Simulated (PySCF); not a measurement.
hexa-1,2-dien-4-yne (C6H6), SMILES C(=C)=CC#CC. Heavy atoms are numbered as in [CH2:1]=[C:2]=[CH:3][C:4]#[C:5][CH3:6]. Hydrogens are named by the atom that carries them.

Geometry optimised at PBE-D3(BJ)/def2-SVP.

Method: PySCF with PBE/def2-TZVP.

ESP charges are fitted to the potential on shells at 1.4 to 2.0 van der Waals radii. Atomic charges (e), one atom of each kind:

| atom | ESP fit | meta-Löwdin | Löwdin | IAO | Mulliken |
|---|---|---|---|---|---|
| C1 (CH2) | -0.62 | -0.30 | … | -0.35 | -0.27 |
| C2 | 0.26 | 0.04 | … | 0.05 | 0.05 |
| C3 (CH) | -0.33 | -0.16 | … | -0.20 | -0.26 |
| C4 | -0.08 | -0.07 | … | -0.06 | 0.02 |
| C5 | 0.09 | -0.05 | -0.09 | -0.04 | 0.01 |
| C6 (CH3) | -0.58 | -0.34 | -0.30 | -0.43 | -0.43 |
| H on C1 | 0.24 | 0.15 | 0.14 | 0.17 | 0.14 |
| H on C3 | 0.20 | 0.15 | 0.17 | 0.18 | 0.13 |
| H on C6 | 0.19 | 0.14 | 0.15 | 0.17 | 0.15 |

Problem. Fill in the missing entries. (An estimate is asked for; the answer gives what the named calculation found.)

Solution. 
- C1 (CH2), Löwdin: -0.21
- C2, Löwdin: -0.05
- C3 (CH), Löwdin: -0.17
- C4, Löwdin: -0.07

Problem. Give the Mayer and Wiberg (Löwdin basis) orders of the bonds. (An estimate is asked for; the answer gives what the named calculation found.)

Solution. 
```json
[
 {"bond": "C1–C2", "Mayer": "1.98", "Wiberg": "2.20"},
 {"bond": "C2–C3", "Mayer": "1.86", "Wiberg": "1.92"},
 {"bond": "C3–C4", "Mayer": "1.23", "Wiberg": "1.37"},
 {"bond": "C4–C5", "Mayer": "2.69", "Wiberg": "2.65"},
 {"bond": "C5–C6", "Mayer": "1.02", "Wiberg": "1.40"}
]
```
